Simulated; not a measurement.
The numbers below are computed, except where a source is named.
Np I, configuration [Rn] 5f4 6d2 7s1 (not the ground configuration).

Level of theory: Dirac Kohn-Sham, PBEsol, spin-unpolarised, spherical densities, finite nucleus; open shells fill j = l - 1/2 first; Fermi nuclear charge, rms radius 5.7436 fm (a radial shooting solver on a logarithmic mesh with Libxc functionals).

Energy parts (Ry):
| part | energy |
|---|---|
| total | -57705.9953 |
| kinetic | 70968.2743 |
| electron-nucleus | -149215.1109 |
| Hartree | 21502.9546 |
| exchange-correlation | -962.1134 |

Orbitals (lengths in bohr, moments of r in powers of bohr; <r^-3> diverges for s and p1/2):
orbital  occ.  eigenvalue (Ry)  <r^-3>      <r^2>   <1/r>
1s1/2       2        -8723.987       -  0.0002543   124.8
2s1/2       2        -1636.145       -   0.003739   31.64
2p1/2       2        -1580.151       -   0.002566   31.63
2p3/2       4        -1283.472   36740   0.003730   23.07
3s1/2       2        -414.4534       -    0.02419   11.50
3p1/2       2        -388.5612       -    0.02168   11.42
3p3/2       4        -320.0186    9154    0.02779   9.156
3d3/2       4        -278.4596    1631    0.02082   9.061
3d5/2       6        -264.6263    1247    0.02244   8.609
4s1/2       2        -106.2222       -     0.1119   4.934
4p1/2       2        -94.44060       -     0.1114   4.827
4p3/2       4        -76.46574    2429     0.1387   4.048
4d3/2       4        -57.55821   407.0     0.1377   3.870
4d5/2       6        -54.26148   302.7     0.1464   3.711
4f5/2       6        -29.39336   75.20     0.1392   3.449
4f7/2       8        -28.52609   70.28     0.1434   3.389
5s1/2       2        -23.68381       -     0.4780   2.198
5p1/2       2        -19.05556       -     0.5178   2.087
5p3/2       4        -14.73581   581.3     0.6453   1.797
5d3/2       4         -7.92328   80.82     0.8145   1.575
5d5/2       6         -7.28054   59.22     0.8695   1.515
5f5/2       4         -0.24847   6.404      2.559  0.9608
5f7/2       0         -0.17912   5.753      2.820  0.9294
6s1/2       2         -3.54777       -      2.328  0.9251
6p1/2       2         -2.20499       -      2.940  0.8173
6p3/2       4         -1.50770   88.85      3.939  0.6919
6d3/2       2         -0.14285   4.510      13.30  0.3999
6d5/2       0         -0.10936   2.921      15.91  0.3684
7s1/2       1         -0.28580       -      19.13  0.3055

The highest occupied level is 6d3/2 at -1.944 eV. The configuration is held as typed, so some empty levels lie below it. Summed over all electrons, <r^2> = 100.2 bohr^2, which gives a Langevin (diamagnetic) susceptibility term of -79.3 x 10^-6 cm^3/mol.

Time and hardware: the calculation behind this took 0.28 s of wall time on one thread (processor not recorded).
